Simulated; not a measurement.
Results of a calculation; reference values are marked as such.
Dispersion coefficients C6 (hartree bohr^6) between ground-configuration atoms and ions, from the Casimir-Polder integral (3/pi) of alpha_A(iw) alpha_B(iw). Level of theory: non-relativistic Kohn-Sham, exchange-only LDA, spin-polarised, spherical densities, point nucleus (a radial shooting solver on a logarithmic mesh with Libxc functionals). Response by self-consistent Sternheimer equations with the Hartree and adiabatic exchange-only LDA kernel.

\begin{tabular}{lrrrrrrrrr}
C6 & Ar & K+ & Ca2+ & Sc3+ & Ti4+ & V5+ & Cr6+ & Mn7+ & Fe8+ \\ \hline
Ar & 76.04 &  &  &  &  &  &  &  &  \\
K+ & 43.38 & 25.70 &  &  &  &  &  &  &  \\
Ca2+ & 27.94 & 16.97 & 11.41 &  &  &  &  &  &  \\
Sc3+ & 19.32 & 11.94 & 8.134 & 5.861 &  &  &  &  &  \\
Ti4+ & 14.01 & 8.779 & 6.042 & 4.391 & 3.312 &  &  &  &  \\
V5+ & 10.53 & 6.668 & 4.628 & 3.386 & 2.569 & 2.003 &  &  &  \\
Cr6+ & 8.140 & 5.197 & 3.632 & 2.673 & 2.037 & 1.595 & 1.275 &  &  \\
Mn7+ & 6.433 & 4.136 & 2.907 & 2.149 & 1.646 & 1.293 & 1.037 & 0.8455 &  \\
Fe8+ & 5.179 & 3.349 & 2.365 & 1.756 & 1.350 & 1.064 & 0.8554 & 0.6993 & 0.5797 \\
\end{tabular}

Static polarisabilities (bohr^3): Ar ([Ar]) 12.76, K+ ([Ar]) 5.918, Ca2+ ([Ar]) 3.412, Sc3+ ([Ar]) 2.197, Ti4+ ([Ar]) 1.516, V5+ ([Ar]) 1.098, Cr6+ ([Ar]) 0.8237, Mn7+ ([Ar]) 0.6357, Fe8+ ([Ar]) 0.5018. The combination rule 2 Ca Cb / ((alpha_b/alpha_a) Ca + (alpha_a/alpha_b) Cb) gives 6.614 for K+-V5+, against 6.668 from the integral.

Cost: 9 timed runs behind this needed 0.33 to 2.6 s of wall time each (median 0.34 s), on one thread (processor not recorded).
